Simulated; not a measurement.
`[CH3][W](=[O])(=[O])[F]` + CH₄ → `[CH3][W]([CH3])(=[O])=[O]` + H–F at 600 K and 1 bar (formal exchange of groups at a W–F bond).

Isolated molecules relaxed with PBE0-D4/def2-TZVP; ΔE leaves out vibrations. CCSD(T)/CBS is the MP2 limit (def2-TZVPP, def2-QZVPP) plus CCSD(T) − MP2 in def2-TZVPP, frozen cores. This one scheme is used for every species. Elements past krypton have def2 core potentials. For W outer-core shells are correlated without core-valence functions, which leaves a few kJ/mol of doubt a bond.

```
                    species  CCSD(T)/CBS energy (Eh)  H − E (kJ/mol)  S (J/(mol·K))
  `[CH3][W](=[O])(=[O])[F]`               -357.10971           171.4          427.9
                        CH₄                -40.46206           140.4          215.7
`[CH3][W]([CH3])(=[O])=[O]`               -297.12079           268.9          468.3
                        H–F               -100.39570            42.3          194.0
```

H − E and S are ideal-gas, rigid-rotor, harmonic terms from PBE0-D4/def2-TZVP. 1 Eh = 2625.50 kJ/mol, R = 8.31446 J/(mol·K).

Task: By hand: ΔE, ΔH, ΔS and ΔG.

Result: ΔE = (-297.12079) + (-100.39570) − (-357.10971) − (-40.46206) = 0.05528 Eh = 145.1 kJ/mol. Δ(H − E) = 268.9 + 42.3 − 171.4 − 140.4 = -0.6, so ΔH = 144.5 kJ/mol. ΔS = 468.3 + 194.0 − 427.9 − 215.7 = 18.7 J/(mol·K). ΔG = 144.5 − 600 × (18.7)/1000 = 133.3 kJ/mol.

Task: By hand: the equilibrium constant, and the temperature at which ΔG would vanish if ΔH and ΔS stayed fixed.

Result: log₁₀ K = −ΔG/(RT ln 10) = -11.6. ΔG = 0 at ΔH/ΔS = 7727 K, far beyond where these terms or the molecules hold.

ΔH outweighs TΔS. A doubt of 5 kJ/mol in ΔE shifts log₁₀ K by 0.4 here. These are equilibria of isolated gas molecules and say nothing of rates. Largest T1 diagnostic: 0.023 (customary marks: 0.02 for closed shells, 0.045 for open ones).

Wall-clock times of runs on species here (2 to 11 atoms): PBE0-D4/def2-TZVPP single point (4 runs), 0.15 to 3.7 s each on 2 to 4 threads; PBE0-D4/def2-TZVP relaxation (4 runs), 0.76 to 48 s each on 2 to 4 threads; MP2/def2-QZVPP single point (2 runs), 11 to 26 s each on 4 threads; CCSD(T)/def2-TZVPP single point (4 runs), 0.25 s to 6.9 min each on 2 to 4 threads. They ran on Arm Neoverse V1 or Intel Xeon Platinum 8488C (where recorded). Some hosts were shared with other jobs. The program was a development build.
